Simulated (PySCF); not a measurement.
Electron correlation in Rn²⁺ (radon, charge +2)

[Xe] 4f14 5d10 6s1 6p5, high-spin 3P determinant (an excited configuration). Computed with PySCF 2.14 in x2c-TZVPPall (11s7p6d3f, 83 functions), with the spin-free X2C one-electron Hamiltonian (Gaussian nucleus). Frozen: [Xe] 4f14 5d10; 6 electrons correlated.

```tsv
level	correlation energy (mhartree)
CCSD	-177.07
(T)	-18.91
CCSD(T)	-195.98
```

Diagnostics: T1 = 0.017, D1 = 0.0267, largest double amplitude 0.290.

Spin-orbit coupling, absent here, splits the open shell strongly. A double-excitation amplitude exceeds 0.15, a sign of near-degeneracy.

Cost of the coupled-cluster step: roughly 5 core-seconds, for 6 correlated electrons.
